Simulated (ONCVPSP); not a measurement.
**How hard is this neptunium (Np) ONCV potential?**

```json
{
  "Element": "neptunium",
  "Generator": "ONCVPSP 4.0.1",
  "Type": "optimised norm-conserving Vanderbilt (ONCV)",
  "Functional": "LDA (Perdew-Wang 92)",
  "Relativity": "scalar-relativistic",
  "Frozen core": "[Xe] 4f14 5d10",
  "Valence charge": "15",
  "Reference configuration": "5f4 6s2 6p6 6d1 (charge +2)",
  "Partial waves": "6s: rc 1.95 bohr, ncon 3, nbas 7, qcut 5.9 1/bohr, 1 projector; 6p: rc 2.80 bohr, ncon 4, nbas 7, qcut 6.2 1/bohr, 2 projectors, debl 1.9 Ha; 6d: rc 4.00 bohr, ncon 4, nbas 9, qcut 4.5 1/bohr, 2 projectors, debl 3.8 Ha; 5f: rc 1.45 bohr, ncon 4, nbas 9, qcut 11.8 1/bohr, local",
  "Local potential": "the f channel",
  "Core correction": "Teter function, fcfact 4.5, rcfact 1.3"
}
```

In the p channel the program set the typed energies aside and used -1.377, 0.050 Ha.

Task: For each optimised wave give the share of its norm inside rc, the residual kinetic energy above qcut (Ha) and the cutoffs (Ha) for errors of 10, 1, 0.1 and 0.01 mHa per electron.

Result:

```tsv
wave	norm inside rc	residual KE	10 mHa	1 mHa	0.1 mHa	0.01 mHa
6s	0.872	7.7e-06	10.3	13.0	15.2	17.5
6p	0.945	1.7e-08	3.9	9.3	12.3	14.6
p projector 2	0.103	1.7e-08	3.5	8.7	12.3	14.7
6d	0.900	1.3e-09	3.7	5.1	6.3	7.3
d projector 2	0.172	2.5e-06	7.5	8.4	9.1	9.7
5f	0.633	7.9e-07	42.4	51.5	58.4	63.8
```

The occupied waves need 52 Ha and 58 Ha for 1 and 0.1 mHa. Note: ghosts flagged at negative energy: s at -315.5 eV, p at -71.3 eV, d at -27.5 eV; GHOST(+) flagged for d at 87.8 eV. A true bound ghost makes a file unfit for plane-wave use. 3 of 4 tests not solved or not reliable.

The ONCVPSP run behind this took 3.7 s of wall time on one thread (processor not recorded).
